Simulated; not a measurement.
A nudged elastic band was laid between two geometries of CH$_{6}$F$_{2}$N$_{2}$Si (12 atoms, charge 0, multiplicity 1).

Method: RKS PBE0-D4/def2-SVP.

- movable images: 7
- climbing image: yes
- spring: 5.0 eV/Å²
- optimiser: quadratic models (default)
- start path: through a guess of the saddle point
- force threshold: 0.05 eV/Å
- iteration limit: 60
- end points: relaxed

Initial state:

```xyz
12
Properties=species:S:1:pos:R:3
Si 0.027 0.950 0.043
N 0.146 -0.725 0.258
C -0.948 -1.670 0.262
N 1.469 1.571 -0.592
H 1.888 1.196 -1.433
F -0.255 1.838 1.368
F -1.315 1.173 -0.838
H 1.028 -1.087 0.599
H -1.222 -2.016 1.275
H -0.721 -2.561 -0.348
H -1.839 -1.200 -0.177
H 1.741 2.531 -0.417
```

Final state:

```xyz
12
Properties=species:S:1:pos:R:3
Si 0.083 1.310 0.258
N 0.421 -0.572 0.296
C -0.651 -1.451 -0.197
N 0.966 1.685 -1.012
H 1.232 -0.583 -0.334
F 0.450 1.583 1.826
F -1.544 1.252 0.356
H 0.737 -0.849 1.228
H -1.542 -1.323 0.428
H -0.332 -2.503 -0.193
H -0.899 -1.147 -1.222
H 1.078 2.598 -1.433
```

(1) Which bonds break or form, and what moves?

(2) What energy profile does the band end with?

(3) What is the geometry of the highest image?

## Answers

(1) Bonds broken: N4–H5. Bonds formed: N2–H5.

(2) The forces met the threshold. The highest image is number 5 of 0 to 8, 207.4 kJ/mol above the first end and 28.0 kJ/mol above the last; the last end lies 179.4 kJ/mol above the first. The profile has 2 maxima (images 1, 5) with wells between them (image 3): this band takes more than one step, which may be the mechanism or a detour left from its start path. A structure lower than the first end lies on the path between it and the top, so the climb from that side starts below the end, which may itself be a saddle point or a shallow side well. Neighbouring images differ by up to 2.0 eV, so the band resolves the path poorly. A vibrational analysis at the climbing image gives one clearly imaginary mode, 1257i cm⁻¹: a first-order saddle point. The orbitals stay closed-shell, which can raise the energy where a bond breaks towards radicals; this wasn't checked here.

```csv
image,path coordinate (Å),energy (kJ/mol),N4–H5 (Å),N2–H5 (Å)
0,0.00,0.0,1.01,3.10
1,1.49,8.1,1.01,3.00
2,2.99,6.1,1.01,3.05
3,4.48,-0.4,1.01,3.13
4,5.98,10.7,1.01,2.75
5,7.47,207.4,1.45,1.23
6,7.94,186.2,1.94,1.05
7,8.41,179.6,2.29,1.03
8,8.88,179.4,2.38,1.03
```

(3) 
```xyz
12
Properties=species:S:1:pos:R:3
Si -0.025 1.287 0.310
N 0.349 -0.524 0.329
C -0.642 -1.495 -0.125
N 1.089 1.394 -0.871
H 1.076 -0.008 -0.512
F 0.160 1.852 1.814
F -1.623 1.425 0.093
H 0.855 -0.845 1.155
H -1.473 -1.595 0.590
H -0.181 -2.481 -0.277
H -1.058 -1.158 -1.084
H 1.475 2.147 -1.422
```

The run took 5.2 min on 2 threads of Intel(R) Xeon(R) 6975P-C (Granite Rapids), on a shared host, peak memory 0.31 GiB.
